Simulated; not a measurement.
No+, configuration [Rn] 5f14 7s1. Method: scalar-relativistic Kohn-Sham, exchange-only LDA, spin-polarised, spherical densities, finite nucleus; open shells are filled with parallel spins first (spin-orbit coupling, left out, can overturn this in heavy ions); Fermi nuclear charge, rms radius 5.9 fm (estimated from 0.836 A^(1/3) + 0.57 fm); computed with a radial shooting solver on a logarithmic mesh with Libxc functionals.

Local quantities along the radius. ELF = 1/(1 + alpha^2) is the electron localisation function; alpha = (tau - tau_W)/tau_unif compares the Pauli kinetic energy density with that of the uniform gas (summed over spins). tau is taken from the large components.

```
   r/bohr * ELF (the largest magnitude, 0.999, reaches the edge; | marks zero)
 0.001276 |                                                      *
 0.001497 |                                                      *
 0.001757 |                                                      *
 0.002062 |                                                      *
 0.002419 |                                                      *
 0.002839 |                                                      *
 0.003332 |                                                      *
  0.00391 |                                                      *
 0.004588 |                                                     *
 0.005384 |                                                     *
 0.006268 |                                                    *
 0.007356 |                                                  *
 0.008632 |                                             *
  0.01013 |                                     *
  0.01189 |                           *
  0.01395 |                    *
  0.01637 |                 *
  0.01921 |                    *
  0.02254 |                          *
  0.02646 |                                  *
  0.03105 |                                       *
  0.03614 |                                        *
  0.04241 |                                     *
  0.04977 |                            *
  0.05841 |                    *
  0.06854 |                   *
  0.08044 |                          *
  0.09439 |                                  *
   0.1108 |                                     *
     0.13 |                                *
   0.1525 |                     *
   0.1776 |                 *
   0.2084 |                          *
   0.2446 |                                    *
    0.287 |                                      *
   0.3368 |                               *
   0.3952 |                  *
   0.4638 |                 *
   0.5443 |                            *
   0.6387 |                                  *
   0.7496 |                                *
   0.8796 |                          *
    1.024 |                        *
    1.202 |                         *
     1.41 |                           *
    1.655 |                         *
    1.942 |                    *
    2.279 |            *
    2.674 |       *
    3.138 |        *
    3.683 |               *
    4.322 |                           *
    5.032 |                                    *
    5.905 |                                        *
    6.929 |                                      *
    8.131 |                           *
    9.542 |           *
```

On this mesh the ELF has minima near r = 0.016, 0.069, 0.18, 0.46, 1.0, 2.7 bohr, which separate the shells, and maxima near 0.036 (0.75), 0.11 (0.70), 0.29 (0.71), 0.64 (0.64), 1.4 (0.51), 5.9 (0.74).

Self-consistent cycle (total energy in hartree, residual of the potential): 1: -36498.79490, 2e+01; 2: -36513.77605, 1e+01; 3: -36513.87025, 2e+00; 4: -36512.84566, 6e-01; 5: -36512.95794, 8e-02; 6: -36512.95503, 8e-03; 7: -36512.95626, 6e-03; 8: -36512.95628, 1e-03; 9: -36512.95630, 6e-04; 10: -36512.95630, 1e-04; 11: -36512.95630, 2e-05; 12: -36512.95630, 9e-06; 13: -36512.95630, 7e-07; 14: -36512.95630, 4e-08; 15: -36512.95630, 6e-09.

The run behind this took 24 s on one thread (processor not recorded).
